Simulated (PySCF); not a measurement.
1-bromo-1,2,2-trichloroethene (C2BrCl3), SMILES ClC(Cl)=C(Cl)Br. Heavy atoms are numbered as in [Cl:1][C:2]([Cl:3])=[C:4]([Cl:5])[Br:6].

Geometry: B3LYP-D3(BJ)/def2-SVP.

Calculation: HF/def2-TZVP (PySCF).

ESP charges are fitted to the potential on shells at 1.4 to 2.0 van der Waals radii. Atomic charges (e), one atom of each kind:

```tsv
atom	Mulliken	ESP fit	meta-Löwdin	IAO	Löwdin
Cl1	-0.03	-0.01	0.00	0.02	0.41
C2	0.07	0.03	0.01	-0.04	-0.81
C4	0.01	-0.02	-0.05	-0.11	-0.77
Cl5	-0.03	0.00	0.00	0.02	0.41
Br6	0.00	0.01	0.04	0.08	0.36
```

**Question.** Give the Mayer and Wiberg (Löwdin basis) orders of the bonds. (Estimate from the structure and the level; the computed values follow.)

**Answer.** 
```json
[
 {"bond": "Cl1–C2", "Mayer": "1.13", "Wiberg": "1.71"},
 {"bond": "C2–Cl3", "Mayer": "1.12", "Wiberg": "1.70"},
 {"bond": "C2–C4", "Mayer": "1.81", "Wiberg": "2.04"},
 {"bond": "C4–Cl5", "Mayer": "1.12", "Wiberg": "1.70"},
 {"bond": "C4–Br6", "Mayer": "1.11", "Wiberg": "1.61"}
]
```
